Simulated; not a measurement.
Reactions of CH5GeNS (`C[S][Ge][NH2]`).

Calculated with an electronic-structure code (gas phase, PBE0-D4/def2-TZVP geometries, no zero-point term in ΔE). CCSD(T)/CBS is the MP2 limit (def2-TZVPP, def2-QZVPP) plus CCSD(T) − MP2 in def2-TZVPP, frozen cores. This one scheme is used for every species. DFT in def2-TZVPP. For Br, Ge outer-core shells are correlated without core-valence functions, which leaves a few kJ/mol of doubt a bond. Scalar relativity is left out up to krypton. One conformer a species, not always the lowest.

```
                                       reaction  PBE0-D4 (eV)
       `C[S][Ge][NH2]` + H₂ → `C[S][GeH]` + NH₃          0.37
`C[S][Ge][NH2]` + HBr → `[NH2][Ge][Br]` + CH₃SH         -0.43
 `C[S][Ge][NH2]` + CH₃SH → `C[S][Ge][S]C` + NH₃         -0.49
   `C[S][Ge][NH2]` + HCl → `C[S][Ge][Cl]` + NH₃         -0.68
    `C[S][Ge][NH2]` + H₂ → `[NH2][GeH]` + CH₃SH          0.89
`C[S][Ge][NH2]` + HCl → `[NH2][Ge][Cl]` + CH₃SH         -0.33
 `C[S][Ge][NH2]` + CH₃OH → `C[O][Ge][S]C` + NH₃         -0.18
```

(1) Give the CCSD(T)/CBS values in the same order. (Estimate.)

Largest T1 diagnostic: 0.015, for `[NH2][GeH]`.

Answers

(1) Computed: 0.42, -0.42, -0.45, -0.61, 0.88, -0.32, -0.20 eV.

Wall-clock times of runs on species here: PBE0-D4/def2-TZVP vibrational analysis (13 runs), 0.15 s to 2.8 min each. They ran on 2 to 4 threads of various AMD EPYC, Arm Neoverse and Intel Xeon processors (where recorded), plus one NVIDIA H100 GPU for one of the runs. Some shared hosts and GPUs; development build.
